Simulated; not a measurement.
Input for the program:
Input:
```yaml
crystal:
  periodic: [false, false, false]
  atoms:
    - {symbol: Cl, position_ang: [2.10612251, 0.34304645, 0.03192064]}
    - {symbol: C, position_ang: [0.54917716, -0.36945412, -0.00152813]}
    - {symbol: C, position_ang: [-0.54917716, 0.36945412, 0.00152813]}
    - {symbol: Cl, position_ang: [-2.10612251, -0.34304645, -0.03192064]}
    - {symbol: H, position_ang: [0.54621071, -1.44774732, -0.02471098]}
    - {symbol: H, position_ang: [-0.54621071, 1.44774732, 0.02471098]}
basis:
  gaussian:
    orbitals: cc-pVDZ
magnetization: {spin_polarized: false}
correlation: {method: mp2}
```

Q: What does this run give for the total energy, MP2 correlation energy, number of basis functions?

A: 
The total energy is -996.4143 Eh. The MP2 correlation energy comes out as -0.5351 Eh and the number of basis functions is 74.
